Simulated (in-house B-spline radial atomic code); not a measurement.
## Removing one electron from Fl

Closed shell [Rn] 5f14 6d10 7s2 (7p1/2)2. Computed with an all-electron radial atomic-structure program (B-spline basis): Koopmans values of Dirac-Hartree-Fock plus a diagonal self-energy, in second order or with its direct term screened (direct RPA, with the hole-particle interaction, or full time-dependent Hartree-Fock), linearised in energy; no-pair Dirac-Coulomb Hamiltonian, finite nucleus. Shifts add to the Koopmans value (the ΔSCF shift is orbital relaxation alone); the final value takes TDHF screening with Breit and QED.

The shells are closed in jj coupling only; the real ground state mixes other jj configurations.

Command:
```bash
python run_mb.py task.json out
```
Settings (nuclear radius in fm, box in bohr, cutoff in hartree; a minus after a letter marks j = l - 1/2):
```
basis_form          2
Z                   114
core_configuration  [Rn] 5f14 6d10 7s2 7p-2
rms_radius          6.10357
mass_number         290
speed_of_light      137.036
box_radius          30.116
lmax                7
intervals           65
virtual_cutoff      51984.0
```

Cost of the run: 100 s on 1 thread of Intel(R) Xeon(R) 6975P-C (shared host).

Energies in eV:

```
subshell  Koopmans  ΔSCF shift  second order  direct RPA  hole-particle  TDHF  Breit + QED  final
   7p1/2     8.504      -0.462             ?           ?              ?     ?            ?      ?
```

(1) What does the self-energy do to 7p1/2?

Results:

(1) It shifts the removal energy by -0.001 eV in second order, 0.405 with direct RPA, 0.264 with the hole-particle term and 0.261 with TDHF screening (quasi-particle weight 0.935); Breit and QED add -0.052 eV. The final value is 8.713 eV.
